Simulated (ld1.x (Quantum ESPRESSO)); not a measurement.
**Pseudopotential generation for Pm (Z = 61): RRKJ, LDA (PZ), scalar-relativistic.**

The input file (ld1.x (Quantum ESPRESSO) 7.5):

```
&input
   title='Pm', zed=61., rel=1, dft='PZ', iswitch=3,
   config='[Xe] 4f4 5d1 6s2 6p0',
   nld=4, rlderiv=3.25, eminld=-5.0, emaxld=5.0, deld=0.02
 /
 &inputp
   pseudotype=2, tm=.false., rho0=0.005, lloc=-2, rcloc=1.90,
   nlcc=.false.,
   file_pseudopw='Pm.UPF', file_wfcaegen='ae.wfc', file_wfcncgen='nc.wfc', file_beta='beta', file_chi='chi'
 /
4
5S  1  0   2.00   0.00  2.50  2.50  0.0
5P  2  1   6.00   0.00  1.85  1.85  0.0
5D  3  2   1.00   0.00  3.00  3.00  0.0
4F  4  3   4.00   0.00  1.65  1.65  0.0
 &test
   configts(1)='4f4 5s2 5p6 5d1 6s2 6p0'
 /
```

Command:

```bash
ld1.x < Pm.in > Pm.out
```

The program printed (shortened: banner, matrices, multipoles, cross overlaps and the repeated all-electron block are left out):

```
[... start of the log left out ...]

      Wfc   5D  rcut= 2.972  Estimated cut-off energy=       26.40 Ry
      This function has    0 nodes for 0 < r <    2.972

      Wfc   4F  rcut= 1.631  Estimated cut-off energy=      112.14 Ry
      This function has    0 nodes for 0 < r <    1.631

       Warning: n=2, l=0 expected 1 nodes, found 2
       Setting wfc to zero for this iteration
       (This warning will only be printed once per wavefunction)

     ------------------- End of pseudopotential generation -------------------

     Computing logarithmic derivative in   3.26381

       Warning: n=1, l=0 expected 0 nodes, found 1
       Setting wfc to zero for this iteration
       (This warning will only be printed once per wavefunction)

       Warning: n=4, l=3 expected 0 nodes, found 1
       Setting wfc to zero for this iteration
       (This warning will only be printed once per wavefunction)

       Warning: n=2, l=1 expected 0 nodes, found 1
       Setting wfc to zero for this iteration
       (This warning will only be printed once per wavefunction)

     [... 2 repeated lines left out ...]
       (This warning will only be printed once per wavefunction)

 %%%%%%%%%%%%%%%%%%%%%%%%%%%%%%%%%%%%%%%%%%%%%%%%%%%%%%%%%%%%%%%%%%%%%%%%%%%%%%
     Error in routine run_pseudo (1):
     Errors in PS-KS equation
 %%%%%%%%%%%%%%%%%%%%%%%%%%%%%%%%%%%%%%%%%%%%%%%%%%%%%%%%%%%%%%%%%%%%%%%%%%%%%%

     stopping ...
```

The run stopped because the pseudo-atom solver did not find the valence states with the expected number of nodes, which is the usual sign of a ghost state.

The run took about 0.78 s on one core of a shared server CPU.
